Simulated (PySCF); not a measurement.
## Bi(CH3)2F3 relaxed at several levels

Computed with PySCF 2.14.0, def2-SVP on the ligands, density fitting, scalar-relativistic core potentials, no spin-orbit coupling, vacuum. Each row is relaxed at its own level from the same template. Distances are means of the shortest metal–ligand contacts, charges and spins Mulliken's; removal energies are rigid, with the ligand's formal charge and no counterpoise, so too large; for an anion taken off a cation in vacuum most of it is the attraction of opposite charges, and multiply charged cations can part far more cheaply with an electron moved from ligand to metal.

| level | basis on the metal | point group | M–CH3 (Å) | M–F (Å) | charge on M (e) | HOMO–LUMO gap (eV) | removal of one CH3 (eV) | unstable modes (below −25 cm⁻¹) |
| --- | --- | --- | --- | --- | --- | --- | --- | --- |
| r2SCAN | def2-SVP with ECP60 | D3h | 2.231 | 2.070 | 1.28 | 4.16 | 13.72 | not given |

What does the calculation give for PBE, def2-SVP with ECP60?

point group: D3h, M–CH3 (Å): 2.256, M–F (Å): 2.090, charge on M (e): 1.11, HOMO–LUMO gap (eV): 3.56, removal of one CH3 (eV): 13.32, unstable modes (below −25 cm⁻¹): not given.
```xyz
12

Bi    0.0000    0.0000    0.0000
C     0.0000    0.0000    2.2559
H    -0.7803    0.7340    2.5184
H    -0.2455   -1.0428    2.5184
H     1.0258    0.3087    2.5184
C     0.0000    0.0000   -2.2559
H    -0.7803    0.7340   -2.5184
H     1.0258    0.3087   -2.5184
H    -0.2455   -1.0428   -2.5184
F     2.0059    0.5872    0.0000
F    -1.5115    1.4436    0.0000
F    -0.4944   -2.0308    0.0000
```

Moved off a saddle point of the template and relaxed again: PBE, r2SCAN. One start shape was tried for each, so a minimum needn't be the lowest isomer.

Cost: 6 timed runs behind this (inputs of 12 atoms) took 3.8 s to 2.2 min of wall time each (median 40 s), on 2 threads of AMD EPYC 7R43 (Zen 3) or Arm Neoverse V2. The hosts were shared, so the times are rough.
